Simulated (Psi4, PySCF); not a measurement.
C2H9FGaN, singlet, geometry from GFN2-xTB (such geometries of metal compounds can be far from the true shape) (in this run its highest filled SCF level lies above zero, so its values depend strongly on the basis, on diffuse functions most of all), atoms displaced at random by about 0.03 Å a coordinate. Base run: PySCF with PBE/STO-3G, gradient.

Here is a job for PySCF.
```python
from pyscf import gto, scf, dft

mol = gto.Mole()
mol.atom = '''
    Ga    0.776645    0.595738    0.161056
    H     2.006009   -0.194429    0.594871
    H     0.669682    1.556787   -1.117912
    F    -0.149656    1.229945    1.436046
    C    -0.245930   -2.160057   -0.778462
    N    -0.705659   -0.901450   -0.254749
    C    -1.865087   -0.333763   -0.869621
    H    -1.017511   -2.920590   -0.942483
    H     0.072058   -1.957676   -1.812053
    H     0.584480   -2.514828   -0.258904
    H    -1.003653   -1.159938    0.744139
    H    -2.707849   -1.001038   -0.933307
    H    -1.492895   -0.107804   -1.921685
    H    -2.142452    0.552642   -0.360935
'''
mol.basis = 'sto-3g'
mol.charge = 0
mol.spin = 0
mol.verbose = 4
mol.build()

mf = dft.RKS(mol)
mf.xc = 'pbe'
mf.kernel()
g = mf.nuc_grad_method()
grad = g.kernel()
```

Programs used: Psi4, PySCF; a row that names a program was run with it.

The coordinate followed is y of atom 13.

Variants of this job, named by their change:

```tsv
change	dE/dx (Eh/bohr)	net force (Eh/bohr)
base	-0.004613	0.000214
grids.level = 5; grid_response = off	-0.004612	0.000057
grids.level = 1; grid_response = off	-0.004605	0.000941
grids.level = 0; grid_response = off	-0.004451	0.017307
density fitting = on	-0.004612	0.000214
code = psi4	-0.004613	0.000375
density fitting = on; auxbasis_response = off	-0.004624	0.001578
grid_response = on	-0.004601	0.000000
finite difference step (bohr) = 0.2; conv_tol = 1e-11	-0.004265	-
finite difference step (bohr) = 0.05; conv_tol = 1e-11	-0.004580	-
grids.level = 0; grid_response = on	-0.004402	0.000000
conv_tol = 1e-4	-0.004609	0.000215
```

The net force is zero for an exact gradient.
